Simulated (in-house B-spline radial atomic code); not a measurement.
## Ionising At⁴⁺ with different functionals

Computed with a radial B-spline atomic code at the basis-set limit: four-component Dirac-Coulomb Hamiltonian, Fermi nucleus of rms radius 5.53912 fm, spin-restricted, spherical fractional occupations for the functionals. The ionisation energy is the difference of two self-consistent energies, [Xe] 4f14 5d10 6s2 6p1 → [Xe] 4f14 5d10 6s2, without Breit or QED terms; ε is the level of the shell that loses the electron (mean over j). The electron is taken from both j subshells in proportion to 2j + 1, so the result is a j average, not the step between ground levels.

Hybrids are left out here: with spherical fractional occupations of an open shell their exact exchange keeps a self-interaction that integer-occupation calculations don't have.

| method | rung | ΔSCF (eV) | -ε(6p) (eV) |
| --- | --- | --- | --- |
| LDA VWN5 | LDA | 47.90 | 42.80 |
| relativistic LDA | LDA | 47.85 | 42.76 |
| LDA PW92 | LDA | 47.89 | 42.80 |
| LDA exchange-only | LDA | 46.53 | 41.43 |
| PBE | GGA | 47.44 | 42.36 |
| PBEsol | GGA | 47.47 | 42.42 |
| BLYP | GGA | 47.55 | 42.41 |
| RPBE | GGA | 47.27 | 42.20 |
| PW91 | GGA | 47.56 | 42.47 |
| BP86 | GGA | 47.58 | 42.54 |
| AM05 | GGA | 47.44 | 42.39 |
| OLYP | GGA | 47.20 | 42.10 |

Q: How do they compare with the NIST value?

A: NIST lists 50.390 eV (semi-empirical, ground level to ground level). Errors run from -3.86 to -2.49 eV. The correlated functionals all miss on the same side by more than they spread, so the cause is common to them (Breit-QED terms, spin polarisation, the choice among j levels, multiplet and fine-structure energies, or a listed next ion that isn't the cheapest removal here) and closeness doesn't rank the functionals.

Timing: 12 timed runs behind this needed 1.9 to 2.3 s of wall time each (median 2 s), on one thread (processor not recorded).
